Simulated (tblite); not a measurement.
What does the GFN2-xTB structure of `C#CC[Si@](C)(C#N)C(C)C` look like in three dimensions?

```
atom  x, y, z in Å
C1     3.0940   -1.4978    0.7761
C2     2.5625   -0.4307    0.6657
C3     1.8850    0.8331    0.5092
Si4    0.2541    0.6118   -0.4786
C5     0.6174    0.1184   -2.2773
C6    -0.5555    2.3069   -0.4892
N7    -1.0684    3.3314   -0.4806
C8    -0.9616   -0.5742    0.4075
C9    -2.2823   -0.6878   -0.3536
C10   -1.2231   -0.1392    1.8501
H11    3.5847   -2.4178    0.8881
H12    1.6846    1.2554    1.4959
H13    2.5458    1.5278   -0.0136
H14   -0.2823    0.1244   -2.8851
H15    1.0458   -0.8790   -2.3217
H16    1.3273    0.8009   -2.7356
H17   -0.5057   -1.5705    0.4391
H18   -2.9559   -1.3761    0.1547
H19   -2.1213   -1.0566   -1.3641
H20   -2.7722    0.2820   -0.4159
H21   -1.9240   -0.8212    2.3293
H22   -0.3029   -0.1404    2.4301
H23   -1.6508    0.8614    1.8795
```

Orientation and origin are arbitrary. Atoms count from 1 in this order. The C–C distances run from 1.197 Å (C1≡C2, drawn triple) to 1.529 Å (C8–C10, drawn single), a spread of 0.332 Å. Of the pairs four or more bonds apart, C6···H23 is among the closest relative to their van der Waals radii: 2.98 Å, 103 % of the sum of Bondi's values. The C–Si distances run from 1.879 Å (Si4–C6, drawn single) to 1.920 Å (C3–Si4, drawn single), a spread of 0.041 Å. Si4 (four-coordinate silicon) is distorted tetrahedral (angles from 105.4° to 113.5°).

Bonds between heavy atoms (Å): C1≡C2 1.197, C2–C3 1.443, C3–Si4 1.920, Si4–C5 1.900, Si4–C6 1.879, C6≡N7 1.146, Si4–C8 1.916, C8–C9 1.529, C8–C10 1.529.

The geometry is computed with GFN2-xTB (gas phase).

Point group: C1 (no symmetry element, even within 0.4 Å). Its GFN2-xTB frequencies are all real (lowest 22 cm⁻¹). The numbers are those of one conformer (C2–C3–Si4–C5 -67°, C3–Si4–C8–C9 177°).

On Arm Neoverse N1, one thread (shared host), this took 0.89 s of wall time. That covers the optimisation of the geometry.
